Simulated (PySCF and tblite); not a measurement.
5 constitutional isomers of C₅H₁₁NOSi₂:

```
isomer                                                              SMILES
     A     [CH3:1][C:2](=[O:3])[CH2:4][C:5]#[C:6][Si@H:7]([NH2:8])[SiH3:9]
     B     [CH3:1][C:2]#[C:3][Si@:4]1([OH:5])[CH2:6][CH2:7][SiH2:8][NH:9]1
     C    [CH3:1][CH2:2][Si@H:3]1[CH2:4][CH2:5][Si@H:6]([C:7]#[N:8])[O:9]1
     D      [CH:1]#[C:2][CH2:3][C:4](=[CH2:5])[SiH2:6][O:7][SiH2:8][NH2:9]
     E  [CH:1]#[C:2][Si@@H:3]([SiH2:4][NH2:5])[C@H:6]([CH3:7])[CH:8]=[O:9]
```

Each isomer is a Boltzmann average at 298.15 K over at most 4 conformers: GFN2-xTB geometries, energies PBE0/pcSseg-1 (IEF-PCM, dimethylsulfoxide) (D3(BJ) added where defined), GIAO shieldings PBE0/pcSseg-1 (IEF-PCM, dimethylsulfoxide), GFN2-xTB thermal terms. Programs: PySCF with density fitting and tblite.

Task: What shifts does each isomer give (ppm; of two unlike H on one atom, a is the less shielded)?

Result: 
A: ¹H (against TMS): 3.51 (H4a, 1H), 3.49 (H4b, 1H), 2.64 (H1, 3H). ¹³C (against TMS): 215.3 (C2), 113.6 (C5), 95.1 (C6), 39.4 (C4), 31.5 (C1). ²⁹Si (against TMS): -56.7 (Si7), -117.6 (Si9). ¹⁵N (against NH3): 16.6 (N8).

B: ¹H (against TMS): 2.18 (H1, 3H), 1.19 (H7a, 1H), 1.12 (H7b, 1H), 1.10 (H6a, 1H), 0.71 (H6b, 1H). ¹³C (against TMS): 113.4 (C2), 85.0 (C3), 12.7 (C6), 6.8 (C7), 5.6 (C1). ²⁹Si (against TMS): -22.9 (Si4), -29.8 (Si8). ¹⁵N (against NH3): 42.4 (N9).

C: ¹H (against TMS): 1.57 (H5a, 1H), 1.51 (H5b, 1H), 1.24 (H4a, 1H), 1.17 (H4b, 1H), 1.08 (H1, 3H), 1.01 (H2a, 1H), 0.84 (H2b, 1H). ¹³C (against TMS): 131.6 (C7), 13.3 (C5), 11.6 (C2), 9.1 (C4), 7.9 (C1). ²⁹Si (against TMS): 21.7 (Si3), -19.6 (Si6). ¹⁵N (against NH3): 339.6 (N8).

D: ¹H (against TMS): 6.50 (H5a, 1H), 6.41 (H5b, 1H), 3.43 (H3, 2H), 1.98 (H1, 1H). ¹³C (against TMS): 152.7 (C4), 139.2 (C5), 90.6 (C2), 79.4 (C1), 28.7 (C3). ²⁹Si (against TMS): -34.0 (Si8), -36.6 (Si6). ¹⁵N (against NH3): 24.0 (N9).

E: ¹H (against TMS): 10.15 (H8, 1H), 2.80 (H6, 1H), 2.46 (H1, 1H), 1.78 (H7, 3H). ¹³C (against TMS): 223.7 (C8), 110.4 (C1), 86.8 (C2), 45.0 (C6), 14.0 (C7). ²⁹Si (against TMS): -54.6 (Si4), -60.1 (Si3). ¹⁵N (against NH3): 0.7 (N5). H not on carbon is left out.

The conformer set may be incomplete (the search or the number kept was capped). H on N, O and S are left out: they exchange, and hydrogen bonds move them by several ppm. Unscaled ²⁹Si and ¹⁵N shifts at such levels can be off by tens of ppm; differences between conformers or isomers are more reliable. Shifts are unscaled: against experiment ¹³C can be off by 15 ppm or more and ¹H by 0.8 ppm. At least one structure keeps an imaginary mode at the tight-binding level.


¹⁵N shifts are against a computed isolated NH3 molecule, about 20 ppm from the liquid.

Cost: the calculation behind this (20 atoms in its input) took 26 min on one thread of AMD EPYC 7R43, with a peak memory of 1.4 GiB. The host was shared with other jobs.
